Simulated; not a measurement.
H2BS, SMILES `[BH-]S` (lower singlet) (charge -1, multiplicity 1). This singlet lies 0.66 eV below the relaxed triplet at the level frozen-core CCSD(T)/aug-cc-pVTZ.

Cartesian coordinates (Å):
SMILES: [BH-]S
```xyz
4

B     -0.9664     0.5405     0.0131
S      0.8196     0.6693    -0.0008
H     -1.3159    -0.6292     0.0052
H      1.4628    -0.5806    -0.0174
```
Charge -1, spin multiplicity 1.

The restricted HF start is unstable towards unrestricted orbitals.

Give the natural occupations of the active orbitals, the CASSCF energy and the corrected energy for the program with frozen-core fic-MRCISD+Q@CASSCF(2e,2o)/aug-cc-pVTZ // PBE0-D3(BJ)/def2-TZVPD.


```
Property                       Result
-----------------------  ------------
natural occupations        1.97, 0.03
CASSCF energy            -423.3511 Ha
corrected energy         -423.6764 Ha
weight of the reference         0.882
```
